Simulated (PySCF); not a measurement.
## Po: excitation energy

Po [Xe] 4f14 5d10 6s2 6p4 (3P) → Po [Xe] 4f14 5d10 6s1 6p4 7s1 (5P), as a difference of total energies. All numbers are calculated (PySCF 2.14, the spin-free X2C one-electron Hamiltonian (Gaussian nucleus), in aug-cc-pVQZ-DK3). The calculations carry no spin-orbit coupling.

```csv
method,excitation energy (cm⁻¹)
UHF,124240
M06-L,133770
M06,132680
```

Spin-orbit coupling is strong in these open shells (close to jj coupling). The scalar numbers leave it out and a first-order estimate fails, so it can dominate the gap to the real levels.

The upper state lies above the first ionisation limit, where it may autoionise and the basis confines it. A Rydberg-like electron needs more diffuse functions than a valence basis has.

The promoted electron is Rydberg-like, and one or two diffuse shells describe it only roughly, which tends to raise the upper state.
